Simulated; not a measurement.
Reactions of `O[SiH2]C(F)Br`.

Program: an electronic-structure code. Geometries: PBE0-D4/def2-TZVP. ΔE: electronic, gas phase. CCSD(T)/CBS adds triple-zeta CCSD(T) − MP2 to the extrapolated MP2 energy (def2 sets, frozen cores). This one scheme is used for every species. Functionals use def2-TZVPP. Elements past krypton have def2 core potentials. For Br, Ge, Te outer-core shells are correlated without core-valence functions, which leaves a few kJ/mol of doubt a bond. Scalar relativity is left out up to krypton. One conformer a species, not always the lowest.

```tsv
reaction	PBE-D4 (kJ/mol)	ωB97X-V (kJ/mol)
`O[SiH2]C(F)Br` + `C[NH][GeH3]` → `C[N]([GeH3])[SiH2]O` + `FCBr`	-83	-89
`O[SiH2]C(F)Br` + `[SH][GeH3]` → `O[SiH2][S][GeH3]` + `FCBr`	-87	-85
`O[SiH2]C(F)Br` + `N[Si](O)(F)F` → `O[SiH2]N[Si](O)(F)F` + `FCBr`	-81	-88
`O[SiH2]C(F)Br` + H₂Te → `O[SiH2][TeH]` + `FCBr`	-80	-73
`O[SiH2]C(F)Br` + `CN[SiH3]` → `CN([SiH3])[SiH2]O` + `FCBr`	-80	-86
`O[SiH2]C(F)Br` + `CO[SiH](N)[SiH3]` → `FC([SiH3])Br` + `CO[Si](N)(O)[SiH3]`	-26	-25
`O[SiH2]C(F)Br` + `OCS` → `O[SiH2]OCS` + `FCBr`	-130	-137
`O[SiH2]C(F)Br` + H–F → `O[SiH2]C(F)F` + HBr	10	0
`O[SiH2]C(F)Br` + `[SiH3]C1=NC1` → `O[SiH2]C1=NC1` + `FC([SiH3])Br`	-1	-1
`O[SiH2]C(F)Br` + `S[S][GeH3]` → `O[SiH2]SS` + `F[CH]([GeH3])Br`	-10	-8
```

Task: Give the CCSD(T)/CBS values in the same order. (An estimate is asked.)

Result: Computed: -91, -87, -87, -77, -88, -26, -137, 17, -1, -11 kJ/mol.

Largest T1 diagnostic: 0.012, for `CO[SiH](N)[SiH3]`.

Wall times of runs on species here (2 to 15 atoms): PBE-D4/def2-TZVPP single point (25 runs), 0.2 to 10 s each on 2 to 4 threads, plus one NVIDIA H100 GPU for 5 of the runs; PBE0-D4/def2-TZVP vibrational analysis (13 runs), 1.2 s to 3.4 min each on 2 to 4 threads. They ran on various AMD EPYC, Arm Neoverse and Intel Xeon processors (where recorded). Some hosts and some GPUs were shared with other jobs. The program was a development build.
